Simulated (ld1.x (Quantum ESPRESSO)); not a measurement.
# uranium: RRKJ pseudisation with LDA (PZ), scalar-relativistic reference atom.

Input for ld1.x (Quantum ESPRESSO) 7.5:

```
&input
   title='U', zed=92., rel=1, dft='PZ', iswitch=3,
   config='[Rn] 5f3 6d1 7s2 7p0',
   nld=4, rlderiv=4.40, eminld=-2.0, emaxld=5.0, deld=0.02
 /
 &inputp
   pseudotype=2, tm=.false., lloc=-1, rcloc=2.00,
   nlcc=.false.,
   file_pseudopw='U.UPF', file_wfcaegen='ae.wfc', file_wfcncgen='nc.wfc', file_beta='beta', file_chi='chi'
 /
4
7S  1  0   2.00   0.00  3.10  3.10  0.0
7P  2  1   0.00   0.00  4.05  4.05  0.0
6D  3  2   1.00   0.00  3.10  3.10  0.0
5F  4  3   3.00   0.00  1.60  1.60  0.0
 &test
   configts(1)='5f3 6d1 7s2 7p0'
 /
```

Command:

```bash
ld1.x < U.in > U.out
```

Resulting log (shortened: banner, matrices, multipoles, cross overlaps and the repeated all-electron block are left out):

```
[... start of the log left out ...]
     s(3P/3P) =  1.000000  <r> =   0.1522  <r2> =    0.0269  r(max) =   0.1392
     s(4S/4S) =  1.000000  <r> =   0.3203  <r2> =    0.1157  r(max) =   0.3060
     s(4P/4P) =  1.000000  <r> =   0.3452  <r2> =    0.1353  r(max) =   0.3257
     s(3D/3D) =  1.000000  <r> =   0.1384  <r2> =    0.0224  r(max) =   0.1140
     s(5S/5S) =  1.000000  <r> =   0.6664  <r2> =    0.4964  r(max) =   0.6317
     s(5P/5P) =  1.000000  <r> =   0.7511  <r2> =    0.6332  r(max) =   0.7070
     s(4D/4D) =  1.000000  <r> =   0.3582  <r2> =    0.1476  r(max) =   0.3298
     s(6S/6S) =  1.000000  <r> =   1.4689  <r2> =    2.4106  r(max) =   1.3542
     s(5D/5D) =  1.000000  <r> =   0.8834  <r2> =    0.8864  r(max) =   0.8011
     s(4F/4F) =  1.000000  <r> =   0.3547  <r2> =    0.1473  r(max) =   0.2839
     s(6P/6P) =  1.000000  <r> =   1.8206  <r2> =    3.7350  r(max) =   1.6132
     s(5F/5F) =  1.000000  <r> =   1.4990  <r2> =    2.8583  r(max) =   1.0679
     s(6D/6D) =  1.000000  <r> =   3.2675  <r2> =   12.8132  r(max) =   2.4066
     s(7S/7S) =  1.000000  <r> =   4.0290  <r2> =   18.3487  r(max) =   3.4581
     s(7P/7P) =  1.000000  <r> =   5.9685  <r2> =   40.8031  r(max) =   4.9690

     ------------------------ End of All-electron run ------------------------

     --------------------- Generating NC pseudopotential ---------------------

      Generating local potential from pseudized AE potential:
      Matching radius rcloc =   2.0000

      Local pseudo, rcloc= 2.020 Estimated cut-off energy=     6.16 Ry
     Message from routine compute phi:
     negative determinant

      ld=   0.187105 f2ae -0.347875 faenor  0.250014
           0        1292        1291   99.804315408725273

 %%%%%%%%%%%%%%%%%%%%%%%%%%%%%%%%%%%%%%%%%%%%%%%%%%%%%%%%%%%%%%%%%%%%%%%%%%%%%%
     Error in routine compute_chi (1):
     n is too large
 %%%%%%%%%%%%%%%%%%%%%%%%%%%%%%%%%%%%%%%%%%%%%%%%%%%%%%%%%%%%%%%%%%%%%%%%%%%%%%

     stopping ...
```

The run stopped because near the origin the numerical χ = (ε − T − V_loc)φ did not join its small-r series within 0.05 bohr.

The run took about 0.14 s on one core of a shared server CPU.
